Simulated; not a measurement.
Results of a calculation; reference values are marked as such.
All-electron atom: the protactinium ion Pa63+ in [Ar] 3d10 (the NIST ground configuration).

Level of theory: scalar-relativistic Kohn-Sham, PBE, spin-polarised, spherical densities, finite nucleus; Fermi nuclear charge, rms radius 5.6995 fm (a radial shooting solver on a logarithmic mesh with Libxc functionals).

Energy parts (eV):
| part | energy |
|---|---|
| total | -644888.79 |
| kinetic | 767530.23 |
| electron-nucleus | -1501209.14 |
| Hartree | 97229.96 |
| exchange-correlation | -8439.84 |

Orbitals (lengths in bohr, moments of r in powers of bohr):
| orbital | occ. | eigenvalue (eV) | <r> |
|---|---|---|---|
| 1s | 2 | -116894.1 | 0.01388 |
| 2s | 2 | -24935.57 | 0.05813 |
| 2p | 6 | -21463.19 | 0.05394 |
| 3s | 2 | -8982.175 | 0.1473 |
| 3p | 6 | -8001.776 | 0.1501 |
| 3d | 10 | -7179.884 | 0.1355 |

The highest occupied level is 3d at -7179.9 eV. The electron density at the nucleus is 6.246e+06 e/bohr^3 (large components only). Summed over all electrons, <r^2> = 0.4491 bohr^2, which gives a Langevin (diamagnetic) susceptibility term of -0.356 x 10^-6 cm^3/mol. For comparison, the ionisation energy in NIST's Atomic Spectra Database is 7181 eV (theoretical). In exact Kohn-Sham theory the highest level is minus the ionisation energy, but local and semilocal functionals leave it too shallow, through self-interaction and a potential that decays too fast; potentials with the right tail come closer. The density falls to 0.001 e/bohr^3 at r = 0.52 bohr.

Beside tabulated values, note that scalar-relativistic runs lack spin-orbit coupling.

Run time: the run behind this took 0.15 s on one thread (processor not recorded).
